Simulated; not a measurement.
Reaction: H2SiO (oxosilane, SMILES O=[SiH2]) → HSiO (SMILES O=[SiH], doublet) + H (doublet) (the H-Si bond breaks)
Each species at its own B3LYP-D3(BJ)/def2-TZVP minimum.

Wanted: bond dissociation energy (enthalpy at 298 K, B3LYP-D3(BJ) rigid-rotor harmonic-oscillator terms), in kJ/mol. Open shells are spin-unrestricted; no spin-orbit coupling. CBS(X,Y): correlation extrapolated as X^-3, Hartree-Fock from the larger set (Q,5: extrapolated as (X+1)exp(-9√X)). A bracket is a step between two methods taken in the basis named. The functionals are non-relativistic, so their misses hold any scalar relativity. Double hybrids freeze cores in their MP2 part. '+ core + X2C': CCSD(T) terms for core correlation (cc-pwCVTZ, 1s frozen past Ne) and scalar relativity (cc-pVTZ-DK). Where a partner has so few electrons that a lower coupled-cluster level is exact, that level stands in. The T1 diagnostic of H2OSi (O=[SiH2], singlet) reaches 0.025 in the sets run.

CCSD(T)/CBS(cc-pV(Q+d)Z,cc-pV(5+d)Z) + [CCSDT(Q) - CCSD(T)]/cc-pV(T+d)Z + [CCSDTQ - CCSDT(Q)]/cc-pV(D+d)Z + core + X2C gives 346.8 kJ/mol.

How far off this value is PBE/def2-TZVPD, in which direction, and which of these levels come nearer: B3LYP/def2-TZVPD, PBE0/def2-TZVPD, B2PLYP/def2-TZVPD, CCSD(T)/CBS(cc-pV(Q+d)Z,cc-pV(5+d)Z) + core + X2C?

PBE gives 317.9 kJ/mol, 28.9 kJ/mol below it. Differences of the others: B3LYP/def2-TZVPD -10.6; PBE0/def2-TZVPD -18.9; B2PLYP/def2-TZVPD -11.1; CCSD(T)/CBS(cc-pV(Q+d)Z,cc-pV(5+d)Z) + core + X2C 1.4 kJ/mol. Nearer than PBE: B3LYP/def2-TZVPD, PBE0/def2-TZVPD, B2PLYP/def2-TZVPD, CCSD(T)/CBS(cc-pV(Q+d)Z,cc-pV(5+d)Z) + core + X2C.
